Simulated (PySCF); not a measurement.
# Distorted geometries of [Tl(NC)2]−

[Tl(NC)2]− (singlet). PySCF 2.14.0, RKS B3LYP, Tl def2-SVP with ECP60, N def2-SVP, C def2-SVP; non-relativistic Hamiltonian with scalar-relativistic core potentials where named; density fitting; no spin-orbit coupling. Relaxed geometry:

```xyz
5

Tl    0.0000    0.0000   -0.7088
N     1.8335    0.0000    0.8873
C     2.9247    0.0000    1.3350
N    -1.8335    0.0000    0.8873
C    -2.9247    0.0000    1.3350
```

Order these distorted geometries by energy above the relaxed one, lowest first.
A.
```xyz
5

Tl   -0.0323   -0.0145   -0.7210
N     1.8449    0.0030    0.9127
C     2.9346    0.0011    1.3096
N    -1.8355    0.0385    0.8978
C    -2.9118   -0.0280    1.3366
```
B.
```xyz
5

Tl   -0.1214   -0.0931   -0.7023
N     1.8541    0.2268    0.8734
C     3.1143   -0.0771    1.4562
N    -1.8158   -0.0372    0.7881
C    -3.0313   -0.0194    1.3203
```
C.
```xyz
5

Tl    0.1121   -0.0194   -0.6570
N     1.7612    0.0568    0.8875
C     2.7106   -0.0480    1.5017
N    -1.8573    0.0279    0.7299
C    -2.7265   -0.0174    1.2736
```

A (0.04 eV), C (2.08 eV), B (2.99 eV).

Which forces (eV/Å) act in the one that lies 2.08 eV up?


```
Tl   -0.74  -0.05  -1.25
N    -3.90   0.55  -2.01
C     4.73  -0.50   3.00
N    23.93   1.24 -14.68
C   -24.03  -1.24  14.94
```
Forces carry noise of the integration grid, about 0.01 to 0.03 eV/Å.

Run times: 4 timed runs behind this (inputs of 5 atoms) took 1.6 to 13 s of wall time each, on 2 threads of Arm Neoverse V2. The hosts were shared, so the times are rough.
